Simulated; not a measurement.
`BC[SiH](O)F` + `OCS[SiH3]` → `BSCO` + `O[SiH](F)C[SiH3]`  (redistribution)

Program: an electronic-structure code. Geometries: PBE0-D4/def2-TZVP. ΔE: electronic, gas phase. CCSD(T)/CBS adds triple-zeta CCSD(T) − MP2 to the extrapolated MP2 energy (def2 sets, frozen cores). Functionals use def2-TZVPP. Each species was taken in one conformer, which may not be the lowest.

| level | ΔE (eV) |
| --- | --- |
| r2SCAN-D4 | -0.38 |
| B2PLYP | -0.40 |
| PBE0 | -0.38 |
| HF/def2-TZVPP | -0.31 |
| MP2/def2-TZVPP | -0.40 |
| SCS-MP2/def2-TZVPP | -0.39 |
| CCSD/def2-TZVPP | -0.39 |
| HF/CBS(def2) | -0.30 |

**Question.** What does CCSD(T)/CBS give? (Best estimate.)

**Answer.** The calculation gave: -0.38 eV. The listed levels differ from it by 0.00, -0.02, 0.00, 0.07, -0.02, -0.01, -0.01, 0.08 eV.

Largest T1 diagnostic among the species: 0.014.

In def2-TZVPP, CCSD(T) changes the Hartree–Fock value by −0.11 eV (the triples alone add −0.02 eV) and MP2 changes it by −0.09 eV.

CCSD(T)/CBS has its own doubt, a few kJ/mol and more with outer-core shells, so smaller differences from it don't rank the levels.

Wall-clock times of runs on species here (9 to 12 atoms): PBE0-D4/def2-TZVPP single point (4 runs), 2.7 to 5.5 s each; CCSD(T)/def2-TZVPP single point (4 runs), 71 s to 4.8 min each. They ran on 2 to 4 threads of Arm Neoverse V1. The hosts were shared with other jobs. The program was a development build.
